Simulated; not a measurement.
Lr3+, 100 electrons, occupied as [Rn] 5f12.5 6d0.5 7p1 (fractional occupations, a model configuration).

Calculated with a radial shooting solver on a logarithmic mesh with Libxc functionals: Dirac Kohn-Sham, PBE, spin-unpolarised, spherical densities, point nucleus; open shells are shared between the two j in proportion to 2j + 1.

Energy parts (Ry):
| part | energy |
|---|---|
| total | -75565.6183 |
| kinetic | 100504.8451 |
| electron-nucleus | -202264.3880 |
| Hartree | 27381.8578 |
| exchange-correlation | -1187.9331 |

Orbitals (lengths in bohr, moments of r in powers of bohr; <r^-3> diverges for s and p1/2; r(90%) holds 90 % of the orbital's charge):
[
 {"orbital": "1s1/2", "occ.": "2", "eigenvalue (Ry)": "-11310.48", "<r^2>": "0.0001856", "<r^-3>": "-", "r(90%)": "0.0214", "small-component weight": "1.68e-01"},
 {"orbital": "2s1/2", "occ.": "2", "eigenvalue (Ry)": "-2211.732", "<r^2>": "0.002683", "<r^-3>": "-", "r(90%)": "0.0750", "small-component weight": "4.06e-02"},
 {"orbital": "2p1/2", "occ.": "2", "eigenvalue (Ry)": "-2138.269", "<r^2>": "0.001798", "<r^-3>": "-", "r(90%)": "0.0643", "small-component weight": "4.07e-02"},
 {"orbital": "2p3/2", "occ.": "4", "eigenvalue (Ry)": "-1635.084", "<r^2>": "0.002953", "<r^-3>": "53690", "r(90%)": "0.0801", "small-component weight": "3.25e-02"},
 {"orbital": "3s1/2", "occ.": "2", "eigenvalue (Ry)": "-579.5603", "<r^2>": "0.01752", "<r^-3>": "-", "r(90%)": "0.183", "small-component weight": "1.41e-02"},
 {"orbital": "3p1/2", "occ.": "2", "eigenvalue (Ry)": "-546.5785", "<r^2>": "0.01556", "<r^-3>": "-", "r(90%)": "0.175", "small-component weight": "1.41e-02"},
 {"orbital": "3p3/2", "occ.": "4", "eigenvalue (Ry)": "-427.2238", "<r^2>": "0.02157", "<r^-3>": "14010", "r(90%)": "0.204", "small-component weight": "1.16e-02"},
 {"orbital": "3d3/2", "occ.": "4", "eigenvalue (Ry)": "-378.2412", "<r^2>": "0.01595", "<r^-3>": "2522", "r(90%)": "0.181", "small-component weight": "1.15e-02"},
 {"orbital": "3d5/2", "occ.": "6", "eigenvalue (Ry)": "-355.9415", "<r^2>": "0.01750", "<r^-3>": "1800", "r(90%)": "0.189", "small-component weight": "1.10e-02"},
 {"orbital": "4s1/2", "occ.": "2", "eigenvalue (Ry)": "-159.0400", "<r^2>": "0.07952", "<r^-3>": "-", "r(90%)": "0.380", "small-component weight": "5.35e-03"},
 {"orbital": "4p1/2", "occ.": "2", "eigenvalue (Ry)": "-143.7845", "<r^2>": "0.07830", "<r^-3>": "-", "r(90%)": "0.380", "small-component weight": "5.23e-03"},
 {"orbital": "4p3/2", "occ.": "4", "eigenvalue (Ry)": "-110.9511", "<r^2>": "0.1035", "<r^-3>": "3935", "r(90%)": "0.435", "small-component weight": "4.30e-03"},
 {"orbital": "4d3/2", "occ.": "4", "eigenvalue (Ry)": "-87.76265", "<r^2>": "0.1000", "<r^-3>": "681.1", "r(90%)": "0.435", "small-component weight": "4.08e-03"},
 {"orbital": "4d5/2", "occ.": "6", "eigenvalue (Ry)": "-82.06009", "<r^2>": "0.1075", "<r^-3>": "470.7", "r(90%)": "0.451", "small-component weight": "3.87e-03"},
 {"orbital": "4f5/2", "occ.": "6", "eigenvalue (Ry)": "-51.51127", "<r^2>": "0.09570", "<r^-3>": "123.9", "r(90%)": "0.440", "small-component weight": "3.53e-03"},
 {"orbital": "4f7/2", "occ.": "8", "eigenvalue (Ry)": "-49.89933", "<r^2>": "0.09911", "<r^-3>": "114.0", "r(90%)": "0.447", "small-component weight": "3.44e-03"},
 {"orbital": "5s1/2", "occ.": "2", "eigenvalue (Ry)": "-39.41484", "<r^2>": "0.3200", "<r^-3>": "-", "r(90%)": "0.753", "small-component weight": "1.90e-03"},
 {"orbital": "5p1/2", "occ.": "2", "eigenvalue (Ry)": "-33.03822", "<r^2>": "0.3394", "<r^-3>": "-", "r(90%)": "0.780", "small-component weight": "1.79e-03"},
 {"orbital": "5p3/2", "occ.": "4", "eigenvalue (Ry)": "-24.30125", "<r^2>": "0.4486", "<r^-3>": "1040", "r(90%)": "0.897", "small-component weight": "1.43e-03"},
 {"orbital": "5d3/2", "occ.": "4", "eigenvalue (Ry)": "-15.18358", "<r^2>": "0.5321", "<r^-3>": "156.6", "r(90%)": "0.992", "small-component weight": "1.20e-03"},
 {"orbital": "5d5/2", "occ.": "6", "eigenvalue (Ry)": "-13.90232", "<r^2>": "0.5753", "<r^-3>": "105.9", "r(90%)": "1.03", "small-component weight": "1.12e-03"},
 {"orbital": "5f5/2", "occ.": "5.35714", "eigenvalue (Ry)": "-3.70592", "<r^2>": "1.035", "<r^-3>": "16.83", "r(90%)": "1.45", "small-component weight": "6.75e-04"},
 {"orbital": "5f7/2", "occ.": "7.14286", "eigenvalue (Ry)": "-3.49686", "<r^2>": "1.096", "<r^-3>": "15.06", "r(90%)": "1.50", "small-component weight": "6.44e-04"},
 {"orbital": "6s1/2", "occ.": "2", "eigenvalue (Ry)": "-7.83762", "<r^2>": "1.484", "<r^-3>": "-", "r(90%)": "1.63", "small-component weight": "4.86e-04"},
 {"orbital": "6p1/2", "occ.": "2", "eigenvalue (Ry)": "-5.84326", "<r^2>": "1.791", "<r^-3>": "-", "r(90%)": "1.81", "small-component weight": "4.01e-04"},
 {"orbital": "6p3/2", "occ.": "4", "eigenvalue (Ry)": "-4.34653", "<r^2>": "2.534", "<r^-3>": "167.4", "r(90%)": "2.16", "small-component weight": "2.82e-04"},
 {"orbital": "6d3/2", "occ.": "0.2", "eigenvalue (Ry)": "-2.19035", "<r^2>": "4.676", "<r^-3>": "14.64", "r(90%)": "3.01", "small-component weight": "1.49e-04"},
 {"orbital": "6d5/2", "occ.": "0.3", "eigenvalue (Ry)": "-2.07350", "<r^2>": "5.138", "<r^-3>": "9.584", "r(90%)": "3.15", "small-component weight": "1.35e-04"},
 {"orbital": "7p1/2", "occ.": "0.333333", "eigenvalue (Ry)": "-1.67927", "<r^2>": "10.67", "<r^-3>": "-", "r(90%)": "4.39", "small-component weight": "7.17e-05"},
 {"orbital": "7p3/2", "occ.": "0.666667", "eigenvalue (Ry)": "-1.44169", "<r^2>": "13.96", "<r^-3>": "28.69", "r(90%)": "5.00", "small-component weight": "5.74e-05"}
]

The highest occupied level is 7p3/2 at -19.615 eV. The density falls to 0.001 e/bohr^3 at r = 4.32 bohr. Summed over all electrons, <r^2> = 57.58 bohr^2, which gives a Langevin (diamagnetic) susceptibility term of -45.6 x 10^-6 cm^3/mol.

The calculation behind this needed 0.33 s on one thread (processor not recorded).
